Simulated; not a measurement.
Polarisability of the mercury ion Hg+, [Xe] 4f14 5d10 6s1, at imaginary frequency. Calculated with a radial shooting solver on a logarithmic mesh with Libxc functionals: scalar-relativistic Kohn-Sham, LDA (Slater exchange, Perdew-Wang correlation), spin-polarised, spherical densities, finite nucleus; open shells are filled with parallel spins first (spin-orbit coupling, left out, can overturn this in heavy ions); Fermi nuclear charge, rms radius 5.4648 fm. Response by self-consistent Sternheimer equations with the Hartree and adiabatic LDA kernel, the relativistic mass of each level held fixed and spin-orbit coupling left out.

w (hartree),alpha1(iw) (bohr^3),alpha2(iw) (bohr^5)
0.00266,18.25,95.17
0.0143,18.23,94.97
0.0360,18.10,93.87
0.0697,17.71,90.76
0.118,16.81,84.84
0.186,15.22,76.44
0.280,13.00,66.15
0.413,10.48,54.12
0.605,8.017,41.06
0.892,5.810,28.53
1.35,3.899,17.97
2.12,2.314,9.999
3.59,1.137,4.609
6.94,0.4255,1.541
17.5,0.1029,0.2826

Static values: alpha1 = 18.25 bohr^3 (2.705 angstrom^3; uncoupled 32.94), alpha2 = 95.18 bohr^5, alpha3 = 905.5 bohr^7. C6 = 138.5, C8 = 3461, triple-dipole C9 = 1666 atomic units. One-pole (London) frequency 4 C6 / (3 alpha1^2) = 0.554 hartree, against 0.566 for minus the highest occupied eigenvalue.

Run time: the calculation behind this took 2 s of wall time on one thread (processor not recorded).
